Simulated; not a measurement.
Task: Predict a relaxed structure of Mo(C6H5F)(CO)3 (C9H5FMoO3), charge 0, singlet, at PBE-D4/def2-SVP.

Result: 
```
atom    x (Å)    y (Å)    z (Å)
 Mo1   0.0565   0.4388  -0.5475
  C2   1.0024  -1.4183   0.5637
  F3   2.0946  -2.1169   0.2332
  C4   1.1429  -0.3004   1.4330
  C5  -0.0345   0.4331   1.7807
  C6  -1.3225   0.0138   1.3297
  C7  -1.4166  -1.0837   0.4221
  C8  -0.2583  -1.8386   0.0555
  H9   2.1373  -0.0183   1.8018
 H10   0.0564   1.3132   2.4332
 H11  -2.2209   0.5751   1.6169
 H12  -2.3971  -1.3791   0.0220
 H13  -0.3152  -2.7104  -0.6087
 C14   1.5055   0.3296  -1.8853
 O15   2.3803   0.2284  -2.6514
 C16   0.3095   2.3955  -0.5432
 O17   0.4513   3.5545  -0.5058
 C18  -1.2014   0.7186  -2.0413
 O19  -1.9702   0.8652  -2.9084
```
Point group Cs (tolerance 0.1 Å). The metal has 9 neighbours: C 2.36 Å, C 2.38 Å, C 2.33 Å, C 2.37 Å, C 2.33 Å, C 2.38 Å, C 1.98 Å, C 1.97 Å, C 1.97 Å. This is one stationary point.

In the def2 sets Mo takes a core potential; there is no spin–orbit coupling. The relaxation made no stability test and no search for a lower SCF solution.

The PBE-D4/def2-SVP relaxation behind this (19 atoms in its input) took 19 s of wall time on one NVIDIA H100 GPU, with 2 threads of AMD EPYC 7R13. The host and GPU were shared, so the time is rough. The program was a development build.
